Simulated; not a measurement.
Task: Species: U I. Configuration: [Rn] 5f3 6d0.5 7s1 7p1.5 (fractional occupations, a model configuration). All-electron calculation, Dirac Kohn-Sham, PBE, spin-unpolarised, spherical densities, point nucleus; open shells fill j = l - 1/2 first. Program: a radial shooting solver on a logarithmic mesh with Libxc functionals. Some entries of the table are withheld. Estimate them.

| orbital | occ. | eigenvalue (eV) | <r^2> (bohr^2) |
|---|---|---|---|
| 1s1/2 | 2 | -115836.7 | 0.0002613 |
| 2s1/2 | 2 | -21633.54 | 0.003852 |
| 2p1/2 | 2 | -20854.38 | 0.002656 |
| 2p3/2 | 4 | -17024.53 | 0.003822 |
| 3s1/2 | 2 | -5461.540 | 0.02492 |
| 3p1/2 | 2 | -5108.765 | 0.02240 |
| 3p3/2 | 4 | -4226.283 | 0.02853 |
| 3d3/2 | 4 | -3670.267 | 0.02141 |
| 3d5/2 | 6 | -3491.349 | 0.02304 |
| 4s1/2 | 2 | -1392.583 | 0.1157 |
| 4p1/2 | 2 | (1) | (2) |
| 4p3/2 | 4 | (3) | (4) |
| 4d3/2 | 4 | (5) | 0.1425 |
| 4d5/2 | 6 | (6) | 0.1513 |
| 4f5/2 | 6 | -378.5881 | (7) |
| 4f7/2 | 8 | -367.5762 | (8) |
| 5s1/2 | 2 | -310.3161 | 0.4985 |
| 5p1/2 | 2 | -248.8619 | 0.5426 |
| 5p3/2 | 4 | -194.5318 | 0.6728 |
| 5d3/2 | 4 | -104.8633 | 0.8571 |
| 5d5/2 | 6 | -96.8191 | 0.9138 |
| 6s1/2 | 2 | -49.3901 | 2.427 |
| 6p1/2 | 2 | -31.6860 | (9) |
| 6p3/2 | 4 | -22.7872 | (10) |
| 5f5/2 | 3 | -5.3825 | 2.685 |
| 7s1/2 | 1 | -5.2522 | 17.54 |
| 5f7/2 | 0 | -4.5500 | 2.895 |
| 6d3/2 | 0.5 | -3.9758 | 10.60 |
| 6d5/2 | 0 | -3.4217 | 11.98 |
| 7p1/2 | 1.5 | -2.3847 | 29.25 |
| 7p3/2 | 0 | -1.7000 | 39.03 |

Result: 
(1) 4p1/2 eigenvalue (eV): -1233.894
(2) 4p1/2 <r^2> (bohr^2): 0.1155
(3) 4p3/2 eigenvalue (eV): -1003.845
(4) 4p3/2 <r^2> (bohr^2): 0.1430
(5) 4d3/2 eigenvalue (eV): -751.8914
(6) 4d5/2 eigenvalue (eV): -709.6126
(7) 4f5/2 <r^2> (bohr^2): 0.1453
(8) 4f7/2 <r^2> (bohr^2): 0.1496
(9) 6p1/2 <r^2> (bohr^2): 3.054
(10) 6p3/2 <r^2> (bohr^2): 3.995

Time and hardware: the calculation behind this took 0.23 s of wall time on one thread of Intel Xeon Platinum 8375C. The host was shared with other jobs.
